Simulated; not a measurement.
Species: CsLi (charge 0, singlet). SMILES: [Li][Cs]
Geometry: optimised at B3LYP-D3(BJ)/def2-TZVP.

Property: vertical electron affinity (to the doublet state of charge -1; a negative value means that the extra electron is unbound and the number depends on the basis; each state is the SCF solution reached for its spin; the UHF <S^2> is 1.21 for the doublet (pure: 0.75); for the doublet the Hartree-Fock reference is unstable and T1 is 0.162; for the singlet the Hartree-Fock reference is unstable and T1 is 0.036), in eV. Correlated levels leave the core frozen; radicals and triplets are spin-unrestricted; no spin-orbit term is included. Frozen are the shells of the preceding noble gas and the d and f shells that filled before the atom's block. The outer core of K, Ca and their heavier congeners is not correlated, a term that matters for these elements. Past Kr the def2 sets carry scalar-relativistic core potentials. Rows without aug- sets lack part of the diffuse shells that anions need, so they hang on the basis. 

| level | program | vertical electron affinity (eV) |
|---|---|---|
| SVWN5/def2-TZVPD | unnamed code | 0.49 |
| PBE/def2-TZVPD | unnamed code | 0.46 |
| B3LYP/def2-TZVPD | unnamed code | 0.42 |
| PBE0/def2-TZVPD | unnamed code | 0.47 |
| BHLYP/def2-TZVPD | unnamed code | … |
| CAM-B3LYP/def2-TZVPD | unnamed code | 0.39 |
| wB97M-V/def2-TZVPD | unnamed code | … |
| wB97X-V/def2-TZVPD | unnamed code | … |
| wB97X/def2-TZVPD | unnamed code | 0.31 |
| CCSD/def2-TZVPPD | unnamed code | … |
| CCSD/def2-QZVPPD | unnamed code | 0.38 |
| CCSD(T)/def2-SVPD | unnamed code | 0.41 |
| CCSD(T)/def2-TZVPPD | unnamed code | 0.38 |
| CCSD(T)/def2-QZVPPD | unnamed code | 0.39 |

Task: What belongs in the gaps?

Result: 
- BHLYP/def2-TZVPD, vertical electron affinity (eV): 0.32
- wB97M-V/def2-TZVPD, vertical electron affinity (eV): 0.25
- wB97X-V/def2-TZVPD, vertical electron affinity (eV): 0.33
- CCSD/def2-TZVPPD, vertical electron affinity (eV): 0.37
